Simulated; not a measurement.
H2AlClGe, SMILES `[AlH2][Ge][Cl]` (charge 0, multiplicity 3).

Z-matrix (Å, degrees):
```
Al
H 1 1.5740
H 1 1.5743 2 128.66
Ge 1 2.4891 2 118.35 3 -179.99
Cl 4 2.1970 1 111.10 2 -0.01
```
Charge 0, spin multiplicity 3.

Q: Give the CASSCF energy, the corrected energy and the weight of the reference for frozen-core fic-MRCISD+Q@CASSCF(2e,2o)/cc-pVTZ // B3LYP-D3(BJ)/def2-TZVP.

A: 
```
Item                             Value
-----------------------  -------------
CASSCF energy            -2778.0235 Ha
corrected energy         -2778.4815 Ha
weight of the reference          0.868
```
